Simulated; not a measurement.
Values are calculated unless marked as measured or tabulated.
The radon ion Rn30+, configuration [Xe] 6s2 (not the ground configuration). Code: a radial shooting solver on a logarithmic mesh with Libxc functionals. Model: Dirac Kohn-Sham, PBE, spin-unpolarised, spherical densities, point nucleus.

Radial electron density D(r) = 4 pi r^2 rho(r):

```
   r/bohr * D(r) (the largest magnitude, 165, reaches the edge; | marks zero)
0.0006681 |  *
0.0007654 |   *
0.0008769 |    *
 0.001005 |    *
 0.001151 |      *
 0.001319 |       *
 0.001511 |        *
 0.001731 |          *
 0.001983 |            *
 0.002272 |               *
 0.002603 |                 *
 0.002982 |                    *
 0.003417 |                       *
 0.003914 |                          *
 0.004485 |                              *
 0.005138 |                                 *
 0.005886 |                                    *
 0.006744 |                                       *
 0.007726 |                                         *
 0.008852 |                                          *
  0.01014 |                                          *
  0.01162 |                                          *
  0.01331 |                                        *
  0.01525 |                                       *
  0.01747 |                                      *
  0.02002 |                                     *
  0.02293 |                                      *
  0.02628 |                                        *
   0.0301 |                                            *
  0.03449 |                                                 *
  0.03951 |                                                    *
  0.04563 |                                                      *
  0.05228 |                                                     *
   0.0599 |                                                 *
  0.06862 |                                             *
  0.07862 |                                           *
  0.09007 |                                            *
   0.1032 |                                               *
   0.1182 |                                                   *
   0.1355 |                                                  *
   0.1552 |                                           *
   0.1778 |                                 *
   0.2037 |                         *
   0.2334 |                      *
   0.2674 |                       *
   0.3063 |                         *
   0.3509 |                       *
   0.4021 |                  *
   0.4606 |             *
   0.5278 |          *
   0.6046 |        *
   0.6927 |      *
   0.7936 |    *
   0.9093 |  *
    1.042 | *
    1.193 |*
    1.367 |*
    1.567 *
    1.795 *
    2.056 *
    2.356 *
```

D(r) has 4 maxima, at r = 0.00998, 0.0460, 0.124, 0.309 bohr, and minima at 0.0197, 0.0812, 0.235 bohr, inside which lie 2.04, 10.97, 29.01 electrons.

The run behind this took 0.21 s of wall time on one thread of Intel Xeon Platinum 8259CL. The host was shared, so the time is rough.
